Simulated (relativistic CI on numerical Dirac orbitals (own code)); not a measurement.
# Electric-dipole lines of Rn XXVII

Method of calculation: Dirac-Coulomb-Breit CI, KLI orbitals optimised for each configuration, model QED (radiative potential, 1s self-energy scaled to tabulated hydrogen-like ionisation energies), unscaled Slater integrals (own radial code, finite nucleus).

Configuration list (outside the closed core [Kr]): 4d¹⁰4f¹⁴, 4d¹⁰4f¹³5s, 4d¹⁰4f¹²5s², 4d¹⁰4f¹³5p, 4d¹⁰4f¹²5s5p, 4d¹⁰4f¹²5p², 4d¹⁰4f¹²5s5d, 4d¹⁰4f¹³5d, 4d¹⁰4f¹²5p5d, 4d⁹4f¹³5s², 4d⁹4f¹⁴5s, 4d¹⁰4f¹³5f, 4d¹⁰4f¹³6s, 4d⁹4f¹³5s5p, 4d¹⁰4f¹²5d², 4d¹⁰4f¹³6p. Levels of other configurations are missing.

```
λ vac (nm)                 Lower                    Upper   A (s⁻¹)  E lower (cm⁻¹)  E upper (cm⁻¹)
    8.9704    4d¹⁰4f¹³5p ³G3 [8]    4d¹⁰4f¹³5d ³G°3 [123]  2.26e+11         1201397         2316175
    8.9789    4d¹⁰4f¹³5p ³D3 [6]     4d¹⁰4f¹³5d ³G°4 [92]  1.88e+11         1141396         2255124
    9.0209    4d¹⁰4f¹³5p ³D3 [6]     4d¹⁰4f¹³5d ³D°3 [91]  3.52e+11         1141396         2249934
    9.0236    4d¹⁰4f¹³5p ³G4 [7]     4d¹⁰4f¹³5d ³G°4 [92]  2.69e+11         1146924         2255124
    9.1348    4d¹⁰4f¹³5p ³G3 [8]    4d¹⁰4f¹³5d ³H°4 [112]  4.18e+11         1201397         2296112
    9.1378    4d¹⁰4f¹³5p ³F2 [9]    4d¹⁰4f¹³5d ³F°2 [118]  2.83e+11         1209594         2303944
    9.1517    4d¹⁰4f¹³5p ³G4 [7]     4d¹⁰4f¹³5d ³H°5 [89]  4.61e+11         1146924         2239623
    9.2044    4d¹⁰4f¹³5p ³D3 [6]     4d¹⁰4f¹³5d ³P°2 [84]  4.61e+11         1141396         2227827
    11.149  4d¹⁰4f¹²5s² ¹I6 [22]  4d¹⁰4f¹²5s5p ¹I°6 [188]  3.48e+11         1543279         2440210
    11.242  4d¹⁰4f¹²5s² ³H6 [10]  4d¹⁰4f¹²5s5p ³H°6 [122]  2.43e+11         1424669         2314152
    11.308  4d¹⁰4f¹²5s² ³H5 [13]  4d¹⁰4f¹²5s5p ³H°5 [157]  1.84e+11         1479416         2363718
    11.310  4d¹⁰4f¹²5s² ¹D2 [27]  4d¹⁰4f¹²5s5p ¹F°3 [194]  3.03e+11         1584314         2468466
    11.321  4d¹⁰4f¹²5s² ³H4 [23]  4d¹⁰4f¹²5s5p ³H°4 [186]  3.10e+11         1544713         2427990
    11.331  4d¹⁰4f¹²5s² ³F3 [15]  4d¹⁰4f¹²5s5p ³G°4 [166]  2.12e+11         1496192         2378755
    11.344  4d¹⁰4f¹²5s² ³F4 [11]  4d¹⁰4f¹²5s5p ³G°5 [124]  2.68e+11         1437296         2318812
    11.384  4d¹⁰4f¹²5s² ³H6 [10]    4d¹⁰4f¹³5d ³H°6 [117]  7.21e+10         1424669         2303095
    11.385  4d¹⁰4f¹²5s² ³F4 [14]  4d¹⁰4f¹²5s5p ³I°5 [162]  1.40e+11         1492471         2370847
    11.391  4d¹⁰4f¹²5s² ³F4 [14]  4d¹⁰4f¹²5s5p ¹G°4 [161]  2.01e+11         1492471         2370367
    11.392  4d¹⁰4f¹²5s² ³H4 [23]  4d¹⁰4f¹²5s5p ¹H°5 [183]  2.58e+11         1544713         2422545
    11.415  4d¹⁰4f¹²5s² ³F3 [15]  4d¹⁰4f¹²5s5p ³F°3 [163]  1.81e+11         1496192         2372269
    11.416  4d¹⁰4f¹²5s² ³F4 [14]  4d¹⁰4f¹²5s5p ³H°5 [160]  1.44e+11         1492471         2368408
    11.429  4d¹⁰4f¹²5s² ¹D2 [12]  4d¹⁰4f¹²5s5p ¹D°2 [144]  2.23e+11         1473684         2348689
    11.429  4d¹⁰4f¹²5s² ³H5 [13]  4d¹⁰4f¹²5s5p ³I°6 [150]  2.16e+11         1479416         2354396
    11.450  4d¹⁰4f¹²5s² ³H6 [10]  4d¹⁰4f¹²5s5p ³I°7 [115]  2.98e+11         1424669         2298031
    11.461  4d¹⁰4f¹²5s² ³F4 [11]  4d¹⁰4f¹²5s5p ³F°4 [121]  2.01e+11         1437296         2309810
    11.478  4d¹⁰4f¹²5s² ¹I6 [22]  4d¹⁰4f¹²5s5p ¹K°7 [179]  2.92e+11         1543279         2414500
    11.506  4d¹⁰4f¹²5s² ³H6 [10]  4d¹⁰4f¹²5s5p ³G°5 [110]  8.75e+10         1424669         2293801
    11.522  4d¹⁰4f¹²5s² ³F4 [11]  4d¹⁰4f¹²5s5p ³D°3 [119]  1.76e+11         1437296         2305234
    11.549  4d¹⁰4f¹²5s² ¹I6 [22]  4d¹⁰4f¹²5s5p ¹H°5 [178]  2.12e+11         1543279         2409128
    11.559  4d¹⁰4f¹²5s² ³H5 [13]  4d¹⁰4f¹²5s5p ³G°4 [142]  2.05e+11         1479416         2344567
    11.614  4d¹⁰4f¹²5s² ³H6 [10]  4d¹⁰4f¹²5s5p ³G°5 [103]  1.15e+11         1424669         2285731
    11.730   4d¹⁰4f¹³5s ³F°4 [2]      4d¹⁰4f¹³5p ³F4 [21]  1.21e+11          686328         1538872
    11.753   4d¹⁰4f¹³5s ³F°2 [4]      4d¹⁰4f¹³5p ³F3 [29]  8.50e+10          744520         1595373
    11.816   4d¹⁰4f¹³5s ³F°3 [3]      4d¹⁰4f¹³5p ³F4 [21]  7.71e+10          692569         1538872
    11.829   4d¹⁰4f¹³5s ¹F°3 [5]      4d¹⁰4f¹³5p ³F3 [29]  1.14e+11          749958         1595373
    11.859   4d¹⁰4f¹³5s ³F°2 [4]      4d¹⁰4f¹³5p ³F2 [28]  1.52e+11          744520         1587770
    11.962   4d¹⁰4f¹³5s ³F°3 [3]      4d¹⁰4f¹³5p ¹F3 [18]  1.50e+11          692569         1528517
    12.045   4d¹⁰4f¹³5s ³F°4 [2]      4d¹⁰4f¹³5p ³G5 [16]  1.92e+11          686328         1516548
    12.053   4d¹⁰4f¹³5s ¹F°3 [5]      4d¹⁰4f¹³5p ³G4 [26]  1.88e+11          749958         1579625
    12.115   4d¹⁰4f¹³5s ³F°3 [3]      4d¹⁰4f¹³5p ¹D2 [17]  1.76e+11          692569         1518004
    12.222   4d¹⁰4f¹³5s ³F°2 [4]      4d¹⁰4f¹³5p ³D1 [25]  1.77e+11          744520         1562706
    12.638   4d¹⁰4f¹³5p ³F4 [21]    4d¹⁰4f¹³5d ³G°5 [132]  1.48e+11         1538872         2330133
    12.714   4d¹⁰4f¹³5p ³G5 [16]    4d¹⁰4f¹³5d ³H°6 [117]  1.79e+11         1516548         2303095
    21.975   4d¹⁰4f¹³5s ³F°4 [2]       4d¹⁰4f¹³5p ³D3 [6]  2.37e+10          686328         1141396
    22.009   4d¹⁰4f¹³5s ³F°3 [3]       4d¹⁰4f¹³5p ³G4 [7]  1.87e+10          692569         1146924
```

Terms are leading LS components. Brackets give the number of a level in order of energy, since labels repeat. The list gives strong lines, with weight on those to low levels, without lines whose two gauges differ by over a factor of 2.5, among the lowest 200 of 1948 levels, so that lines to higher ones, which can be the strongest, are missing. Levels whose partners in the same complex of configurations lie outside the list can be far off, and so can their lines. Rates are taken at the computed energies, electric ones in the length gauge.

At this charge transitions that keep the count of f electrons are usually good to a few per cent. Terms inside the open d or f shell come out 10 to 20 % too wide with unscaled integrals. Levels that differ in their count of f electrons can be misplaced by several ten thousand cm⁻¹, since the correlation energy of f electrons is missing or only estimated; rates across such gaps can be off by orders of magnitude.

LS names give the leading component of a level, which can be under half, so a name can repeat, a term be missing and a line seem to break the LS rules.

The run behind this took 2 s of wall time on one thread (processor not recorded).
